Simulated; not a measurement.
Q: U, 92 electrons, occupied as [Rn] 5f3 6d1.5 7s1.5 (fractional occupations, a model configuration). Method: Dirac Kohn-Sham, LDA (Slater exchange, Perdew-Wang correlation), spin-unpolarised, spherical densities, finite nucleus; open shells fill j = l - 1/2 first; Fermi nuclear charge, rms radius 5.8571 fm; computed with a radial shooting solver on a logarithmic mesh with Libxc functionals. Some entries of the table are withheld. Estimate them.

orbital,occ.,eigenvalue (eV),<1/r> (bohr^-1)
1s1/2,2,-115559.6,122.3
2s1/2,2,-21585.02,30.94
2p1/2,2,-20842.73,30.94
2p3/2,4,-17020.02,22.78
3s1/2,2,-5447.661,11.26
3p1/2,2,-5103.990,11.18
3p3/2,4,-4223.432,9.026
3d3/2,4,-3668.132,8.932
3d5/2,6,-3489.256,8.497
4s1/2,2,-1386.100,4.830
4p1/2,2,-1230.263,4.725
4p3/2,4,-1000.444,3.980
4d3/2,4,-749.2020,3.802
4d5/2,6,-706.9055,3.648
4f5/2,6,-376.4309,3.382
4f7/2,8,-365.4114,3.325
5s1/2,2,-307.3792,2.146
5p1/2,2,-246.5843,2.036
5p3/2,4,-191.9064,1.759
5d3/2,4,-102.3991,1.535
5d5/2,6,-94.3021,1.477
6s1/2,2,(1),0.9034
6p1/2,2,(2),0.7979
6p3/2,4,(3),0.6794
7s1/2,1.5,-4.1425,0.3056
5f5/2,3,-3.0464,(4)
6d3/2,1.5,-2.3875,0.4023
5f7/2,0,-2.2296,(5)
6d5/2,0,-1.9268,0.3742

A: 
(1) 6s1/2 eigenvalue (eV): -46.9065
(2) 6p1/2 eigenvalue (eV): -29.3448
(3) 6p3/2 eigenvalue (eV): -20.4683
(4) 5f5/2 <1/r> (bohr^-1): 0.9121
(5) 5f7/2 <1/r> (bohr^-1): 0.8818

The run behind this took 0.28 s (wall time) on one thread of Arm Neoverse N1. The host was shared, so the time is rough.
